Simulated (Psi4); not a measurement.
H4ClNO2Sn (SMILES [NH2][Sn]([OH])([OH])[Cl]), singlet, geometry from GFN2-xTB (such geometries of metal compounds can be far from the true shape) (core potentials on Sn).

Psi4 was given this input:
```
memory 2 GB

molecule mol {
0 1
N     2.027933   -0.457896   -0.363013
Sn    0.085249    0.036612   -0.190548
O    -0.172537    1.928661   -0.503446
O    -1.006535   -0.788003   -1.555654
Cl   -0.723496   -0.474765    1.862240
H     2.252513   -1.273811    0.196443
H     2.241474   -0.703400   -1.324839
H     0.461444    2.505215   -0.077554
H    -1.681417   -0.207582   -1.910839
}

set {
  basis def2-svpd
  reference rks
}

energy('pbe0')
print_variables()
```

Problem. Estimate the nuclear repulsion energy that PBE0/def2-SVPD in Psi4 returns for this input.

Solution. 367.3825 Eh

Problem. What number of basis functions does PBE0/def2-SVPD give?

Solution. 157

Problem. What is the computed dipole moment (PBE0/def2-SVPD)?

Solution. 1.75 D

Problem. Roughly what does it cost on one core?

Solution. roughly 15 core-seconds.
